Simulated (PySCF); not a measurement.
Quadrupole couplings in SMILES C[O](C)->[In]([Cl])([Cl])[Cl], C$_{2}$H$_{6}$Cl$_{3}$InO

Bonds: In1-O2 2.263 Å, In1-Cl11 2.341 Å, In1-Cl12 2.343 Å, In1-Cl13 2.339 Å, O2-C3 1.421 Å, O2-C4 1.420 Å. C3 carries H5, H6, H7; C4 carries H8, H9, H10.

Calculated values (PySCF 2.14.0): field gradients with picture change, PBE0/pcSseg-1 (x2c-TZVPall-2c with s functions decontracted on In, pcSseg-1 with s functions decontracted on Cl), two-component X2C with spin–orbit coupling (screened-nuclear two-electron part), isolated molecule, Gaussian nuclear model, structure from PBE0-D3(BJ)/def2-SVP.

Quadrupole moments (barn): 115In 0.77, 35Cl -0.08165, 17O -0.02558.

(1) Give Vzz, the asymmetry η and eQq/h.

(2) Where would the pure NQR of 35Cl at Cl11/Cl12/Cl13 lie?

(3) What do the heavy atoms' gradients become without picture change?

Results:

(1) 
```csv
nucleus,atoms,Vzz (au),η,eQq/h (MHz)
115In,In1,2.395,0.07,433.2
35Cl,Cl11/Cl12/Cl13,2.181,0.10,-41.8
17O,O2,-1.980,0.74,11.90
```

(2) I = 3/2: ν = ½|eQq/h|(1 + η²/3)^½ = 21 MHz, an estimate for the free molecule; solids mostly lie some per cent lower.

(3) 
```csv
atoms,with picture change,without
In1,2.395,2.656
```

Vzz in au. Without picture change the untransformed operator acts on decoupled orbitals, whose amplitude near the nucleus is too large.

Time and hardware: the PySCF run behind this (13 atoms in its input) took 2.7 min (wall time) on one thread of AMD EPYC 9R45, with a peak memory of 2 GiB. The host was shared with other jobs.
